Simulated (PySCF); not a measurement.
The same groups moved round the core (propene cyano+silyl). Gas-phase values, no solvent. One relaxed conformer stands for each flexible species; it need not be the lowest. Strings in code marks are SMILES. Quantity: electronic energy of isomers of C4H7NSi relative to `C/C=C(/[SiH3])C#N`. Level 1: PBE-D3(BJ)/def2-TZVP // B3LYP-D3(BJ)/def2-TZVP (PySCF). Level 2: B3LYP-D3(BJ)/def2-TZVP (PySCF). B3LYP has the VWN-RPA correlation part, as in Gaussian.

```json
[
 {"case": "`C/C=C(\\[SiH3])C#N`", "level 1 (kcal/mol)": "1.9", "level 2 (kcal/mol)": "2.0"},
 {"case": "`C/C([SiH3])=C\\C#N`", "level 1 (kcal/mol)": "1.9", "level 2 (kcal/mol)": "2.1"},
 {"case": "`C/C(C#N)=C/[SiH3]`", "level 1 (kcal/mol)": "2.8", "level 2 (kcal/mol)": "2.8"},
 {"case": "`N#CC/C=C/[SiH3]` (C–C–C–C torsion 125°)", "level 1 (kcal/mol)": "7.5", "level 2 (kcal/mol)": "6.9"},
 {"case": "`N#CC/C=C\\[SiH3]` (C–C–C–C torsion 124°)", "level 1 (kcal/mol)": "8.6", "level 2 (kcal/mol)": "withheld"},
 {"case": "`C=C([SiH3])CC#N` (Si–C–C–C torsion 59°)", "level 1 (kcal/mol)": "8.7", "level 2 (kcal/mol)": "7.9"}
]
```

**Question.** Fit level 2 = a + b·x to the 5 complete rows by least squares, with x = level 1 in kcal/mol. Give a, b and the rms residual, and predict the withheld value.

**Answer.** Means of the 5 rows: x̄ = 4.56, ȳ = 4.34 kcal/mol. Σ(x − x̄)² = 43.032 and Σ(x − x̄)(y − ȳ) = 37.158, so b = 0.863 and a = ȳ − b·x̄ = 0.40 kcal/mol. The rms residual is 0.04 kcal/mol. At x = 8.6 the line gives 7.8 kcal/mol. The run for `N#CC/C=C\[SiH3]` (C–C–C–C torsion 124°) gave 8.1 kcal/mol, so the line is off by 0.3 kcal/mol, more than twice the rms residual.

Codes: PySCF.
